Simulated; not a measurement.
All-electron atom: Tm I in [Xe] 4f13 6s2. Method: scalar-relativistic Kohn-Sham, LDA (Slater exchange, VWN5 correlation), spin-polarised, spherical densities, point nucleus; open shells are filled with parallel spins first (spin-orbit coupling, left out, can overturn this in heavy ions); computed with a radial shooting solver on a logarithmic mesh with Libxc functionals.

Normalised radial functions P(r) = r R(r), r in bohr:

r,6s down
0.002518,0.0278
0.004037,0.0368
0.006421,0.0445
0.01021,0.0456
0.01624,0.0310
0.02583,-0.0073
0.04141,-0.0586
0.06586,-0.0662
0.1047,0.0239
0.1666,0.1055
0.2671,-0.0339
0.4248,-0.1466
0.6756,0.1122
1.074,0.2346
1.723,-0.1505
2.74,-0.5290
4.357,-0.4831
6.929,-0.1884
11.11,-0.0239

6s down: eigenvalue -4.019 eV, 5 radial nodes at r = 0.0241, 0.0956, 0.248, 0.577, 1.49 bohr, <r> = 3.92 bohr, 90 % of the charge inside 5.86 bohr.

The calculation behind this took 0.6 s of wall time on one thread (processor not recorded).
